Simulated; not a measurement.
## Correcting a cheap level on molecular compounds of O

The atomisation energy (no zero-point term) in kJ/mol of 7 molecular compounds of O: x at B2PLYP/def2-TZVPP, y at CCSD(T)/CBS estimate. Shapes, held fixed at every level: PBE0-D4/def2-TZVP. Flexible molecules stand in one conformer, not always the lowest. Programs: an electronic-structure code.

| molecule | x (kJ/mol) | y (kJ/mol) |
| --- | --- | --- |
| C3H8O (methoxyethane) | 4544 | 4585 |
| C4H6O (vinyl ether) | 4581 | 4608 |
| C4H5F3O (SMILES C=CCOC(F)(F)F) | 5370 | 5425 |
| C4H10O (diethyl ether) | 5771 | 5824 |
| C3H7BO3 (SMILES C=CCOB(O)O) | 6052 | ? |
| C2H8AlBO3 (SMILES [CH3][Al]([CH3])[O]B(O)O) | 6137 | 6199 |
| C5H10O (vinyl isopropyl ether) | 6416 | 6470 |

Fit y = c + s·x to the known rows and predict y for C3H7BO3.


1. Means of the 6 rows: x = 5469.83, y = 5518.5.
2. Σ(Δx)² = 3088203, Σ(Δx·Δy) = 3129174, so the slope is 3129174/3088203 = 1.0133.
3. Intercept: 5518.5 − (1.0133) × 5469.83 = -24.1. The largest residual of the fit is 9.9.
4. C3H7BO3: -24.1 + 1.0133 × 6052 = 6108 kJ/mol.

CCSD(T)/CBS estimate gives 6101 kJ/mol, so the prediction is off by +7 kJ/mol, within the largest residual. Uncorrected, B2PLYP/def2-TZVPP misses it by -49 kJ/mol, and the other rows by 49 on average. The line overshoots: the miss goes from -49 to +7. Left out in turn, the other rows are missed by 9 kJ/mol on average, so much of the error is systematic among these molecules. The CBS estimate extrapolates MP2 from def2-TZVPP and def2-QZVPP and adds CCSD(T) − MP2 in the triple-zeta set, cores frozen.

Timing: 7 of the runs behind this (inputs of 11 to 16 atoms) took 2.5 to 10 s of wall time each (median 3.1 s), on 2 to 4 threads of AMD EPYC 7R13 or Intel Xeon 6975P-C (where recorded), plus one NVIDIA H100 GPU for 4 of the runs. Some hosts and some GPUs were shared, and the program was a development build.
